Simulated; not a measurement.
Reaction: BrCl (SMILES ClBr) → Cl (doublet) + Br (doublet) (the Br-Cl bond breaks)
Each species at its own B3LYP-D3(BJ)/def2-TZVP minimum.

Property: bond dissociation energy (enthalpy at 298 K, B3LYP-D3(BJ) rigid-rotor harmonic-oscillator terms), in kJ/mol. Radicals and triplets start from unrestricted determinants; spin-orbit coupling is neglected. Cores are frozen in correlated methods (noble-gas shells, and filled d and f shells in the p block). No relativity. CBS(X,Y): correlation extrapolated as X^-3, Hartree-Fock from the larger set. A bracket is a step between two methods taken in the basis named. Double hybrids freeze cores in their MP2 part. Spin-orbit terms, left out, reach several kcal/mol for Br and I, and more for heavier atoms.

From measured enthalpies of formation at 298 K: 52.3 kcal/mol (Active Thermochemical Tables 1.112 (ions: stationary electron), as tabulated in the package chemicals). The calculations leave out spin-orbit terms.

Question: How far off this value is PBE/def2-TZVPD, in which direction, and which of these levels come nearer: r2SCAN/def2-TZVPD, B3LYP/def2-TZVPD, PBE0/def2-TZVPD, wB97M-V/def2-TZVPD, B2PLYP/def2-TZVPD, CCSD(T)/CBS(def2-TZVPP,def2-QZVPP)?

Answer: PBE gives 259.2 kJ/mol, 40.5 kJ/mol above it. Errors of the others: r2SCAN/def2-TZVPD 18.5; B3LYP/def2-TZVPD 1.3; PBE0/def2-TZVPD 15.8; wB97M-V/def2-TZVPD 11.6; B2PLYP/def2-TZVPD -0.1; CCSD(T)/CBS(def2-TZVPP,def2-QZVPP) 14.4; CCSD(T)/CBS(def2-TZVPP,def2-QZVPP) + [CCSDT(Q) - CCSD(T)]/def2-TZVPP + [CCSDTQ - CCSDT(Q)]/def2-SVP 15.1 kJ/mol. Nearer than PBE: r2SCAN/def2-TZVPD, B3LYP/def2-TZVPD, PBE0/def2-TZVPD, wB97M-V/def2-TZVPD, B2PLYP/def2-TZVPD, CCSD(T)/CBS(def2-TZVPP,def2-QZVPP), CCSD(T)/CBS(def2-TZVPP,def2-QZVPP) + [CCSDT(Q) - CCSD(T)]/def2-TZVPP + [CCSDTQ - CCSDT(Q)]/def2-SVP. The highest level lies above the measured value mainly because spin-orbit coupling, left out here, lowers the free Br and Cl atoms and so weakens the real bond. The near-zero errors of B3LYP and B2PLYP therefore come from cancellation: with spin-orbit terms both would fall well below the measured value.
